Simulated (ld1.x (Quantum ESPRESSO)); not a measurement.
## H TM: all-electron and pseudo phase curves

```
Element                 : H
Generator               : ld1.x (Quantum ESPRESSO) 7.5
Type                    : norm-conserving Troullier–Martins (Kleinman–Bylander form)
Functional              : PBE
Relativity              : non-relativistic
Frozen core             : none
Valence charge          : 1
Reference configuration : 1s0.5 (charge +0.5)
Partial waves           : 2p channel at 0.25 Ry: rc 0.80 bohr; 1s (bound): rc 0.85 bohr
Local potential         : the s channel
Core correction         : none
```

The phase is arctan(r·u′/u) with u = r·R(r), unwrapped; energies in Ry, scanned from -3 to 5 Ry. A pole is an energy at which the radial function vanishes at the test radius. The pseudo phase is shifted by a multiple of π to meet the all-electron one at the reference energy, and phase errors are pseudo minus all-electron; the curves can meet again beyond the range given. Levels narrower than the energy grid can be missing from the lists of poles.

Task: For each channel, where are the poles, and over which energies does the pseudopotential scatter like the atom?

Result:

```csv
channel,radius (bohr),reference energy (Ry),"poles, all-electron","poles, pseudo",unbroken range about the reference energy with phases within 0.05 rad,phase error 1 Ry above the reference energy (rad)
s,0.94,-0.93,none,none,the whole range,+0.000
p,0.94,0.25,none,none,the whole range,-0.000
```

Phases in the p channel:

| E (Ry) | all-electron | pseudo |
| --- | --- | --- |
| -3.00 | 1.121 | 1.121 |
| -2.52 | 1.105 | 1.104 |
| -2.04 | 1.086 | 1.086 |
| -1.56 | 1.065 | 1.065 |
| -1.08 | 1.042 | 1.042 |
| -0.60 | 1.016 | 1.016 |
| -0.12 | 0.987 | 0.987 |
| 0.36 | 0.954 | 0.954 |
| 0.84 | 0.917 | 0.917 |
| 1.32 | 0.874 | 0.874 |
| 1.80 | 0.824 | 0.824 |
| 2.28 | 0.766 | 0.765 |
| 2.76 | 0.698 | 0.697 |
| 3.24 | 0.618 | 0.616 |
| 3.72 | 0.523 | 0.521 |
| 4.20 | 0.412 | 0.408 |
| 4.68 | 0.283 | 0.278 |

Timing: the run behind this needed 0.24 s of wall time on one thread (processor not recorded).
